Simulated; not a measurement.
The numbers below are computed, except where a source is named.
Kinetic energies: the exact non-interacting value of the Kohn-Sham orbitals and orbital-free approximations, as 100 (|E| - |E exact|)/|E exact|, negative where the magnitude is too small. Species: He [He]; Pd [Kr] 4d10; Cu [Ar] 3d10 4s1; As22+ [Ne] 3s1; Ag [Kr] 4d10 5s1. Code: a radial shooting solver on a logarithmic mesh with Libxc functionals. Model: non-relativistic Kohn-Sham, exchange-only PBE, spin-polarised, spherical densities, point nucleus. Every spin shell is full or empty, so the densities are truly spherical. Functionals are evaluated on that one density, not self-consistently.

| functional | He | Pd | Cu | As22+ | Ag |
|---|---|---|---|---|---|
| exact (hartree) | 2.85204 | 4937.38 | 1638.96 | 1938.50 | 5197.11 |
| Thomas-Fermi | -11.52 | -5.43 | -6.46 | -6.50 | -5.39 |
| von Weizsacker | 0.00 | -57.29 | -50.06 | -43.52 | -57.59 |
| TF + vW/9 | -0.41 | -0.68 | -0.91 | -0.23 | -0.68 |
| TF + vW/5 | +8.48 | +3.11 | +3.53 | +4.79 | +3.09 |
| LC94 | -0.71 | +0.07 | -0.15 | +0.45 | +0.07 |
| revAPBEK | +0.12 | +0.31 | +0.19 | +0.85 | +0.32 |
| Thakkar | -0.38 | -0.54 | -0.58 | +0.12 | -0.54 |
| Pearson | -5.18 | -0.94 | -1.35 | -1.11 | -0.93 |
| LKT | +58.50 | +19.81 | +23.63 | +28.53 | +19.65 |
| PG1 | +50.79 | +15.58 | +18.72 | +23.16 | +15.45 |
| Ernzerhof | +2.74 | -0.39 | -0.52 | +0.45 | -0.39 |

Cost: 5 timed runs behind this took 0.12 to 0.34 s of wall time each (median 0.29 s), on one thread (processor not recorded).
